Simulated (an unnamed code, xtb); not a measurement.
One start relaxed at several levels (xtb for GFN2-xTB, else the unnamed code in def2-TZVP; correlated levels with the program's default frozen cores; the unnamed code runs restricted): [AlH2]+, start shape: bent 120.

```xyz
3

Al    -0.1510    -0.3201    -0.3369
H      0.0085     1.0940    -0.6888
H      0.1425    -0.7739     1.0257
```
Charge +1, spin multiplicity 1.

Bonds are judged by distance (1.2 times the sum of covalent radii, 1.32 for bridging hydrogen, 1.5 where pieces are held stiffly; atoms across a flat four-ring of two O, N, S or halogen bridges, and doubly bridged s-block atoms, are not joined).

```json
[
 {"level": "GFN2-xTB", "first stationary point": "minimum", "lowering from it (kcal/mol)": "0.0", "final structure": "same bonds, linear", "point group": "D∞h", "Al–H bonds (Å)": "1.525", "lowest mode (cm⁻¹)": "521", "rough cost (core-s, shared machine)": "-"},
 {"level": "HF", "first stationary point": "minimum", "lowering from it (kcal/mol)": "0.0", "final structure": "same bonds, linear", "point group": "D∞h", "Al–H bonds (Å)": "1.538", "lowest mode (cm⁻¹)": "594", "rough cost (core-s, shared machine)": "6"},
 {"level": "MP2", "first stationary point": "minimum", "lowering from it (kcal/mol)": "0.0", "final structure": "same bonds, linear", "point group": "D∞h", "Al–H bonds (Å)": "1.543", "lowest mode (cm⁻¹)": "545", "rough cost (core-s, shared machine)": "6"},
 {"level": "CCSD(T)", "first stationary point": "minimum", "lowering from it (kcal/mol)": "0.0", "final structure": "same bonds, linear", "point group": "D∞h", "Al–H bonds (Å)": "___", "lowest mode (cm⁻¹)": "___", "rough cost (core-s, shared machine)": "10"}
]
```

Estimate the withheld CCSD(T) entries.


- CCSD(T), Al–H bonds (Å): 1.550
- CCSD(T), lowest mode (cm⁻¹): 519
